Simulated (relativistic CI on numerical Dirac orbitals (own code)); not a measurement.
Method of calculation: Dirac-Coulomb-Breit CI, KLI orbitals optimised for each configuration, a model potential for QED, unscaled Slater integrals (own radial code, finite nucleus).

The strongest absorption lines from the ground level of an ion, among the configurations computed and to levels below about 21100 eV (vacuum wavelength in Å, gf): 0.6696 (0.85), 0.7228 (0.94), 0.7231 (1.5), 0.7233 (1.9), 0.7530 (0.69), 0.8847 (4.2), 0.8859 (1.3), 3.0845 (0.5).

Question: Which ion is it?
A. Re67+
B. Ac83+
C. Ac79+
D. Ac81+

Answer: D. Ac81+ has 8 electrons and the ground level 2s2.2p4 3P_2; the strongest line goes to 2s2.2p3.3d 3D°_3. The pattern of lines fixes the number of electrons, and along that sequence the line energies rise steadily with the charge (about as its square where n changes within one kind of shell, about linearly where n is kept but much faster in heavy ions where fine structure, which grows about as Z⁴, sets the gap, and irregularly where shells cross), which fixes Z. Configurations outside the model, such as inner-shell arrays, can give stronger lines. At this charge energies of transitions that change n are usually good to better than 1 %, and those within a shell (Δn = 0) to a few per cent.

LS names give the leading component of a level, which can be under half, so a name can repeat, a term be missing and a line seem to break the LS rules.

The run behind this took 1.5 s on one thread (processor not recorded).
